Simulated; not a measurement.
Values are calculated unless marked as measured or tabulated.
Sn0.25+, 49.75 electrons, occupied as [Kr] 4d10 5s2 5p(up 1, down 0.75) (fractional occupations, a model configuration). Level of theory: scalar-relativistic Kohn-Sham, LDA (Slater exchange, Perdew-Wang correlation), spin-polarised, spherical densities, finite nucleus; Fermi nuclear charge, rms radius 4.6519 fm (a radial shooting solver on a logarithmic mesh with Libxc functionals).

Unscreened Slater integrals over Kohn-Sham orbitals (cm^-1). They are taken over the spin-up orbitals.

F0(5p,5p): 63850
F2(5p,5p): 33416
F0(5p,5s): 71648
G1(5p,5s): 44803
F0(5p,4d): 81880
F2(5p,4d): 19912
G1(5p,4d): 6903.4
G3(5p,4d): 5902.5
F0(5s,5s): 83808
F0(5s,4d): 103510
G2(5s,4d): 14073
F0(4d,4d): 180830
F2(4d,4d): 90158
F4(4d,4d): 59172

Derived for the open shells (J is the average intra-shell exchange parameter used in DFT+U). 5p: J = F2/5 = 6683 cm^-1.

The calculation behind this took 0.28 s on one thread (processor not recorded).
